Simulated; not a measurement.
Computed with an electronic-structure code on PBE0-D4/def2-TZVP structures; ΔE is electronic, products minus reactants. CCSD(T)/CBS is the MP2 limit (def2-TZVPP, def2-QZVPP) plus CCSD(T) − MP2 in def2-TZVPP, frozen cores. This one scheme is used for every species. For Ti outer-core shells are correlated without core-valence functions, which leaves a few kJ/mol of doubt a bond. Scalar relativity is left out up to krypton. One conformer a species, not always the lowest.

titanium tetrachloride + CH₃SH → `C[S][Ti]([Cl])([Cl])[Cl]` + HCl  (ligand exchange at a Ti–Cl bond)

`[Cl][Ti]([Cl])([Cl])[Cl]`:

```xyz
5

Cl    1.976   -0.076   -0.875
Ti    0.000    0.000    0.000
Cl   -0.421   -1.874    0.992
Cl   -0.090    1.612    1.438
Cl   -1.464    0.338   -1.554
```

CH₃SH:

```xyz
6

C    -0.338    0.279   -0.222
S     0.249   -0.959    0.955
H     0.108    1.255   -0.032
H    -1.415    0.355   -0.072
H    -0.151   -0.027   -1.251
H     1.547   -0.903    0.621
```

`C[S][Ti]([Cl])([Cl])[Cl]`:

```xyz
9

C     0.630   -1.469    0.180
S     1.054    0.158    0.876
Ti   -0.510    1.423   -0.093
Cl   -0.268    1.225   -2.253
Cl   -0.138    3.429    0.640
Cl   -2.455    0.628    0.491
H    -0.382   -1.755    0.464
H     0.729   -1.457   -0.905
H     1.339   -2.182    0.600
```

HCl:

```xyz
2

Cl    0.158    0.411   -0.464
H    -0.158   -0.411    0.464
```

```
             level  ΔE (kJ/mol)
     CCSD/def2-SVP         40.6
    MP2/def2-QZVPP         34.6
SCS-MP2/def2-QZVPP         40.1
     MP2/CBS(def2)         33.6
```

**Question.** What does CCSD(T)/CBS give? (Estimate.)

**Answer.** The calculation gave: +39.5 kJ/mol. The listed levels differ from it by 1.1, -4.9, 0.6, -5.9 kJ/mol.

Largest T1 diagnostic among the species: 0.026, so the coupled-cluster value is less sure than usual.

From BLYP to BHLYP (50 % exact exchange), in def2-TZVPP and without D4, ΔE moves by +3.9 kJ/mol. Leaving LDA and LC-ωPBE aside and taking each functional with its dispersion term where it has one, the values, not all of them listed here, spread over 11.7 kJ/mol, from revPBE-D4 to ωB97X-V. LDA lies −5.6 kJ/mol from PBE without D4.

CCSD(T)/CBS has its own doubt, a few kJ/mol and more with outer-core shells, so smaller differences from it don't rank the levels.

Wall-clock times of runs on species here (2 to 9 atoms): revPBE-D4/def2-TZVPP single point (4 runs), 0.2 to 2.9 s each on 2 to 8 threads; CCSD(T)/def2-SVP single point (4 runs), 0.1 to 9.5 s each on 2 to 8 threads; LC-wPBE/def2-TZVPP single point (3 runs), 0.4 to 3.9 s each on 4 to 8 threads; CCSD(T)/def2-QZVPP single point (2 runs), 0.95 to 14 s each on 2 to 4 threads; MP2/def2-QZVPP single point (2 runs), 16 to 18 s each on 4 to 8 threads; CCSD(T)/def2-TZVPP single point (4 runs), 0.25 s to 5.7 min each on 2 to 8 threads. They ran on Arm Neoverse V2 or Intel Xeon 6975P-C (where recorded). Some hosts were shared, so the times are rough. The program was a development build.
